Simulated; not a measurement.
All-electron atom: Th72+ in [Ar]. All-electron calculation, Dirac Kohn-Sham, PBE, spin-unpolarised, spherical densities, finite nucleus; Fermi nuclear charge, rms radius 5.7848 fm. Program: a radial shooting solver on a logarithmic mesh with Libxc functionals.

Spin-orbit splittings of the eigenvalues, e(l+1/2) - e(l-1/2), with zeta = 2 splitting/(2l+1) and mean radii in bohr:

shell,occ.,splitting (eV),zeta (eV),<r> j=l-1/2,<r> j=l+1/2
2p,6,3486,2324,0.04708,0.05677
3p,6,923.0,615.3,0.1338,0.1487

Cost: the calculation behind this took 0.04 s of wall time on one thread (processor not recorded).
